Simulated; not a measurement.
The numbers below are computed, except where a source is named.
Kinetic energies: the exact non-interacting value of the Kohn-Sham orbitals and orbital-free approximations, as 100 (|E| - |E exact|)/|E exact|, negative where the magnitude is too small. Species: Kr [Kr]; Li2+ 1s1; Ac2+ [Rn] 7s1. Level of theory: non-relativistic Kohn-Sham, PBE, spin-polarised, spherical densities, point nucleus (a radial shooting solver on a logarithmic mesh with Libxc functionals). Every spin shell is full or empty, so the densities are truly spherical. Functionals are evaluated on that one density, not self-consistently.

functional            Kr     Li2+     Ac2+
exact (hartree)  2751.84  4.48115  23720.5
Thomas-Fermi       -5.87    -8.48    -4.45
TF + vW/9          -0.72    +2.63    -0.65
TF + vW/5          +3.40   +11.52    +2.39
LC94               +0.04    +2.14    +0.04
Perdew 92          -0.71    +2.65    -0.64
Thakkar            -0.48    +2.35    -0.79
DePristo-Kress     -0.07    +2.73    -0.19
Ernzerhof          -0.38    +6.49    -0.45

Run times: 3 timed runs behind this needed 0.1 to 0.46 s of wall time each, on one thread of Arm Neoverse N1. The hosts were shared, so the times are rough.
